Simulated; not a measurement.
Task: All-electron atom: Rn3+ in [Xe] 4f14 5d10 6s1 6p3 7s1 (not the ground configuration). Calculated with a radial shooting solver on a logarithmic mesh with Libxc functionals: Dirac Kohn-Sham, B86b exchange with PBE correlation, spin-unpolarised, spherical densities, point nucleus; open shells fill j = l - 1/2 first. Some entries of the table are withheld. Estimate them.

orbital  occ.  eigenvalue (eV)  <r> (bohr)
1s1/2       2        -98500.29     0.01503
2s1/2       2        -17948.30     0.06248
2p1/2       2        -17264.98     0.05102
2p3/2       4        -14512.81     0.06045
3s1/2       2              (1)      0.1625
3p1/2       2        -4119.908      0.1532
3p3/2       4        -3497.391      0.1703
3d3/2       4        -2998.171      0.1475
3d5/2       6        -2867.916      0.1526
4s1/2       2        -1083.746      0.3563
4p1/2       2              (2)      0.3563
4p3/2       4              (3)      0.3915
4d3/2       4              (4)      0.3923
4d5/2       6              (5)      0.4033
4f5/2       6        -256.4960      0.4043
4f7/2       8        -249.4527      0.4101
5s1/2       2        -237.3707         (6)
5p1/2       2              (7)      0.8107
5p3/2       4              (8)      0.8938
5d3/2       4         -84.7650       1.047
5d5/2       6         -80.2684       1.080
6s1/2       1         -54.6506       1.751
6p1/2       2         -41.5534       1.970
6p3/2       1         -36.3825       2.173
7s1/2       1         -20.2050       3.709

Result: 
(1) 3s1/2 eigenvalue (eV): -4428.775
(2) 4p1/2 eigenvalue (eV): -947.7845
(3) 4p3/2 eigenvalue (eV): -791.3167
(4) 4d3/2 eigenvalue (eV): -571.9376
(5) 4d5/2 eigenvalue (eV): -542.8003
(6) 5s1/2 <r> (bohr): 0.7690
(7) 5p1/2 eigenvalue (eV): -188.1487
(8) 5p3/2 eigenvalue (eV): -155.3828

Cost: the calculation behind this needed 0.18 s of wall time on one thread of Arm Neoverse V2. The host was shared, so the time is rough.
